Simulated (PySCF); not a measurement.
Rows and methods have been separated. Pair them.

Compound: C4H3NO2S.
Cartesian coordinates in Å at the PBE0-D3(BJ)/def2-SVP level; atoms count from 1:
```
atom  x, y, z in Å
O1     2.430    1.473   -0.798
N2     2.009    0.349   -0.613
O3     2.636   -0.678   -0.747
C4     0.638    0.234   -0.203
C5    -0.036   -0.928    0.078
C6    -1.375   -0.659    0.449
C7    -1.662    0.687    0.432
S8    -0.322    1.649   -0.025
H9     0.436   -1.908    0.013
H10   -2.103   -1.425    0.719
H11   -2.611    1.166    0.670
```

The closed-shell ground state was solved 4 times with PySCF (density fitting, gas phase), always in the pcSseg-1 basis (158 functions), with these functionals: B97-2, BHandHLYP, LDA and mPW1PW91.

```
row  total energy (Eh)  HOMO (eV)  LUMO (eV)  dipole (D)
  P          -757.3557      -7.69      -2.75        4.82
  Q          -757.3811      -7.97      -2.73        4.84
  R          -753.2454      -7.08      -3.72        4.68
  S          -757.2237      -8.81      -1.75        5.09
```

**Question.** Which functional belongs to which row?

**Answer.** P = B97-2, Q = mPW1PW91, R = LDA, S = BHandHLYP. By rising HOMO–LUMO gap: LDA (LDA) 3.36 eV; B97-2 (global hybrid, 21 % exact exchange) 4.94 eV; mPW1PW91 (global hybrid, 25 % exact exchange) 5.24 eV; BHandHLYP (global hybrid, 50 % exact exchange) 7.06 eV. Total energies of different functionals aren't bounds to one another; each is stationary for its own functional.

Wall-clock times with 11 atoms in the input: B97-2/pcSseg-1 NMR shielding, 13 s; BHandHLYP/pcSseg-1 NMR shielding, 13 s; mPW1PW91/pcSseg-1 NMR shielding, 14 s; LDA/pcSseg-1 NMR shielding, 17 s. They ran on one thread of Arm Neoverse V2. This isn't a like-for-like benchmark. The hosts were shared with other jobs, which can slow a run.
